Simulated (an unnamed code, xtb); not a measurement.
One start, two levels: GeF3(CH3), start shape: square planar, trans C/F, F/F.

```xyz
8

Ge     0.0472    -0.6575     0.6035
C     -0.0561     0.7816    -0.7174
H      0.2423     1.7223    -0.2546
H      0.6109     0.5594    -1.5503
H     -1.0790     0.8660    -1.0842
F     -1.6302    -0.3531     1.0661
F      0.1404    -1.9569     1.7962
F      1.7245    -0.9618     0.1408
```
Charge 0, spin multiplicity 1.

With GFN2-xTB as run in xtb the first stationary point (first-order saddle, 46i cm⁻¹; C3v, four-coordinate with largest angles of 116° and 116°, probably held by the symmetry of the start) lies 27.5 kcal/mol below the start; after following the imaginary mode down by a further 0.12 kcal/mol, the intended bonds are there, in a shape that is four-coordinate with largest angles of 116° and 116°; the mode is an almost free methyl torsion, and the optimisation stopped on this flat path at point group C3, close to C3v.

Q: What does PBE0/def2-TZVP, restricted as run in the unnamed code give from the same start?

A: The same connectivity: the first stationary point (minimum) lies 49.7 kcal/mol below the start; the intended bonds are there, in a shape that is tetrahedral; point group C3v.
Distances (Å): Ge1–C2 1.911, Ge1–F6 1.714, Ge1–F7 1.714, Ge1–F8 1.714, C2–H3 1.089, C2–H4 1.089, C2–H5 1.089; angles (°): C2–Ge1–F6 113.3, C2–Ge1–F7 113.3, C2–Ge1–F8 113.3, F6–Ge1–F7 105.4, F6–Ge1–F8 105.4, F7–Ge1–F8 105.4, Ge1–C2–H3 109.2, Ge1–C2–H4 109.2, Ge1–C2–H5 109.2, H3–C2–H4 109.7, H3–C2–H5 109.7, H4–C2–H5 109.7.  Bonds are judged by distance (1.2 times the sum of covalent radii, 1.32 for bridging hydrogen, 1.5 where pieces are held stiffly; atoms across a flat four-ring of two O, N, S or halogen bridges, and doubly bridged s-block atoms, are not joined).
